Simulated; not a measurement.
Someone meant to run the program with B3LYP/STO-3G on C$_{3}$H$_{4}$O$_{3}$, charge -1, doublet, geometry from GFN2-xTB (a state made from the parent by changing its charge; the spin is typed, not shown lowest) (a gas-phase anion, which may not be bound at this level).

Input for the program:
Input:
```yaml
crystal:
  periodic: [false, false, false]
  atoms:
    - {symbol: O, position_ang: [1.71742393, -0.03177659, 0.85252653]}
    - {symbol: C, position_ang: [0.97636781, -0.06628457, -0.17028303]}
    - {symbol: O, position_ang: [0.01616300, -1.17164394, -0.33717524]}
    - {symbol: C, position_ang: [-1.22627836, -0.70774413, 0.07429992]}
    - {symbol: C, position_ang: [-1.14104338, 0.84061001, -0.03969438]}
    - {symbol: O, position_ang: [0.14126985, 1.10101129, -0.50449469]}
    - {symbol: H, position_ang: [-1.44721444, -1.00351882, 1.11583184]}
    - {symbol: H, position_ang: [-2.00802791, -1.12409807, -0.58013152]}
    - {symbol: H, position_ang: [-1.87789943, 1.23977864, -0.75416695]}
    - {symbol: H, position_ang: [-1.31998888, 1.30762429, 0.94567881]}
basis:
  gaussian:
    orbitals: STO-3G
hamiltonian:
  xc: b3lyp
total_charge: -1
magnetization: {spin_polarized: true, initial_magnetization: 1}
accuracy: tight
```

The log (banner, timings and long lists left out):

```
Error: YAML parse error: error: line 21 column 1: unknown variant `tight`, expected one of low, medium, high
  --> <input>:21:1
   |
19 | total_charge: -1
20 | magnetization: {spin_polarized: true, initial_magnetization: 1}
21 | accuracy: tight
   | ^ unknown variant `tight`, expected one of low, medium, high
```

Problem. Diagnose this run.

Solution. accuracy has a value that isn't offered. The program stops before any SCF cycle: `Error: YAML parse error: error: line 21 column 1: unknown variant 'tight', expected one of low, medium, high`. Mend: low, medium or high.
```diff
 magnetization: {spin_polarized: true, initial_magnetization: 1}
-accuracy: tight
```
The mended run converges to -337.64782 Eh.
